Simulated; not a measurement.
## Energy profile

The step: C₂H₈InN ([CH3][In]([CH3])[NH2]) → CH₄InN ([CH3][In][NH]) + CH₄; bonds formed: C2–H4; bonds broken: In1–C2, N3–H4 (atoms numbered as in the saddle structure below).

| atom | x (Å) | y (Å) | z (Å) |
| --- | --- | --- | --- |
| In1 | -0.5804 | 0.4450 | -0.4888 |
| C2 | 0.5772 | -1.5090 | 0.5801 |
| N3 | -1.5046 | -1.1625 | -1.0592 |
| H4 | -0.5307 | -1.6214 | -0.2627 |
| C5 | 0.3134 | 2.2918 | 0.0343 |
| H6 | 0.4952 | -1.1213 | 1.6021 |
| H7 | 1.5743 | -1.2716 | 0.1925 |
| H8 | 0.5544 | -2.6009 | 0.6810 |
| H9 | -2.3134 | -1.2725 | -1.6629 |
| H10 | 0.2614 | 2.4218 | 1.1155 |
| H11 | 1.3581 | 2.2848 | -0.2768 |
| H12 | -0.2052 | 3.1156 | -0.4551 |

Electronic energies by CCSD(T) at an estimated basis limit (MP2 extrapolated from triple and quadruple zeta, plus CCSD(T) − MP2 in triple zeta), on PBE0-D4/def2-TZVP structures; C$_{2}$H$_{8}$InN, singlet; no counterpoise correction. Computed with an electronic-structure code (basis: def2-TZVPP and def2-QZVPP); correlated methods freeze the cores. Filled d shells of the heavier atoms are correlated. Core potentials replace the inner electrons of the atoms past krypton. The def2 sets are not built for correlating such inner shells, so the correlated values are less sure here. Extrapolation: Hartree–Fock as exp(−7.88 √X), correlation as X^−2.97.

Problem. Give the profile in eV, counted from the start structure. (An estimate is asked for; the value comes from the calculation.)

Solution. Computed:
| point | eV |
| --- | --- |
| start structure | 0.000 |
| saddle | 3.017 |
| end structure | 1.705 |
| separated: CH$_{4}$InN (linked as [CH3][In][NH]; In1, N3, C5, H9, H10, H11, H12; singlet) + CH$_{4}$ (C2, H4, H6, H7, H8; singlet) | 1.845 |

T1 diagnostic: at most 0.024. The restricted Hartree–Fock reference is unstable towards an unrestricted one at one or more of these structures.

For scale, one of the runs: CCSD(T)/def2-TZVPP, 255 basis functions, launched by `dft run in.yaml --threads 8 --pin off --events-out ev --progress --plain --max-ram 19148MiB`. Hardware: 8 CPU threads of an Arm Neoverse V2, shared host. Wall time 110 s; peak host memory 6.3 GiB.
